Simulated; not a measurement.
Re, 75 electrons, occupied as [Xe] 4f14 5d5 6s2.

All-electron calculation, scalar-relativistic Kohn-Sham, r2SCAN, spin-polarised, spherical densities, finite nucleus; open shells are filled with parallel spins first (spin-orbit coupling, left out, can overturn this in heavy ions); meta-GGA in the generalised Kohn-Sham scheme; Fermi nuclear charge, rms radius 5.3698 fm. Program: a radial shooting solver on a logarithmic mesh with Libxc functionals.

Energy parts (eV):
total: -454196.84
kinetic: 501764.21
electron-nucleus: -1124226.02
Hartree: 177275.17
exchange-correlation: -9010.20

Orbitals (lengths in bohr, moments of r in powers of bohr; <r^-3> diverges for s and p1/2; r(90%) holds 90 % of the orbital's charge):
| orbital | occ. | eigenvalue (eV) | <r> | r(90%) | <r^-3> | <r^4> |
|---|---|---|---|---|---|---|
| 1s up | 1 | -71730.45 | 0.01804 | 0.0329 | - | 5.465e-07 |
| 1s down | 1 | -71730.47 | 0.01804 | 0.0329 | - | 5.465e-07 |
| 2s up | 1 | -12463.07 | 0.07621 | 0.118 | - | 0.00008173 |
| 2s down | 1 | -12462.71 | 0.07620 | 0.118 | - | 0.00008173 |
| 2p up | 3 | -10874.57 | 0.06835 | 0.111 | 20810 | 0.00006463 |
| 2p down | 3 | -10874.30 | 0.06835 | 0.111 | 20810 | 0.00006463 |
| 3s up | 1 | -2895.191 | 0.1972 | 0.289 | - | 0.002984 |
| 3s down | 1 | -2895.170 | 0.1972 | 0.289 | - | 0.002983 |
| 3p up | 3 | -2424.607 | 0.1977 | 0.296 | 4678 | 0.003228 |
| 3p down | 3 | -2424.558 | 0.1977 | 0.296 | 4678 | 0.003228 |
| 3d up | 5 | -1889.995 | 0.1793 | 0.278 | 595.0 | 0.002499 |
| 3d down | 5 | -1889.799 | 0.1793 | 0.278 | 594.9 | 0.002499 |
| 4s up | 1 | -609.8011 | 0.4406 | 0.632 | - | 0.06948 |
| 4s down | 1 | -609.5310 | 0.4407 | 0.632 | - | 0.06953 |
| 4p up | 3 | -454.7499 | 0.4683 | 0.680 | 1089 | 0.09256 |
| 4p down | 3 | -454.5184 | 0.4684 | 0.680 | 1088 | 0.09255 |
| 4d up | 5 | -259.1844 | 0.5000 | 0.748 | 119.4 | 0.1351 |
| 4d down | 5 | -258.9037 | 0.4999 | 0.748 | 119.3 | 0.1345 |
| 4f up | 7 | -42.6200 | 0.5827 | 0.959 | 20.85 | 0.4180 |
| 4f down | 7 | -42.0702 | 0.5776 | 0.947 | 21.02 | 0.3881 |
| 5s up | 1 | -87.8967 | 1.045 | 1.50 | - | 2.224 |
| 5s down | 1 | -85.4573 | 1.032 | 1.48 | - | 2.099 |
| 5p up | 3 | -49.4953 | 1.218 | 1.78 | 157.8 | 4.387 |
| 5p down | 3 | -46.0973 | 1.197 | 1.74 | 166.1 | 4.092 |
| 5d up | 5 | -6.8985 | 1.877 | 2.97 | 8.134 | 35.51 |
| 5d down | 0 | -2.7916 | 2.096 | 3.55 | 7.533 | 78.45 |
| 6s up | 1 | -6.9338 | 2.933 | 4.33 | - | 152.3 |
| 6s down | 1 | -4.9115 | 3.382 | 5.08 | - | 282.9 |
| 6p up | 0 | -1.3233 | 4.379 | 6.84 | 10.28 | 1016 |
| 6p down | 0 | -0.7573 | 4.577 | 6.84 | 6.504 | 973.3 |

The highest occupied level is 6s down at -4.912 eV. Spin moment in Bohr magnetons: 5. The density falls to 0.001 e/bohr^3 at r = 4.70 bohr. Summed over all electrons, <r^2> = 67.88 bohr^2, which gives a Langevin (diamagnetic) susceptibility term of -53.8 x 10^-6 cm^3/mol. For comparison, the ionisation energy in NIST's Atomic Spectra Database is 7.834 eV (measured). In exact Kohn-Sham theory the highest level is minus the ionisation energy, but local and semilocal functionals leave it too shallow, through self-interaction and a potential that decays too fast; potentials with the right tail come closer. The spin density at the nucleus is 13.14 e/bohr^3 (1s 0.26, 2s -2.96, 3s 0.94, 4s 4.61, 5s -30.95, 6s 41.25). The electron density at the nucleus is 1.648e+06 e/bohr^3 (large components only).

Cost: the run behind this took 0.39 s of wall time on one thread (processor not recorded).
